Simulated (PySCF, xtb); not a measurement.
Si(I)2(Me)(OH) (CH4I2OSi), SMILES C[Si](O)(I)I.

Geometry optimised at B3LYP-D3(BJ)/def2-SVP. The structure was generated by enumeration, and PubChem lists no compound with its InChIKey, so it may never have been made. The def2 effective core potentials stand for the cores of I; spin–orbit coupling is left out. The values are those of a single conformer.

The numbers are results of IEF-PCM-PBE0/def2-SVP run with PySCF, not measurements.

The values are the electrostatic part of the solvation free energy, E(continuum) − E(gas) at the gas-phase geometry, in a cavity of scaled van der Waals radii (PySCF's table); cavitation and dispersion terms are not included. In vacuum the orbital gap is 6.30 eV. The dipole moment in vacuum is 1.11 D.

```json
[
 {"solvent": "water", "ε": "78.36", "ΔG(elec) (kcal/mol)": "-5.3", "dipole (D)": "1.53", "gap (eV)": "6.42"},
 {"solvent": "chlorobenzene", "ε": "5.70", "ΔG(elec) (kcal/mol)": "-4.0", "dipole (D)": "1.43", "gap (eV)": "6.39"},
 {"solvent": "dimethylsulfoxide", "ε": "46.83", "ΔG(elec) (kcal/mol)": "-5.2", "dipole (D)": "1.52", "gap (eV)": "6.42"}
]
```

For comparison, GFN2-xTB/ALPB(water) (xtb, at the GFN2-xTB geometry, all terms of that model) gives -8.3 kcal/mol.
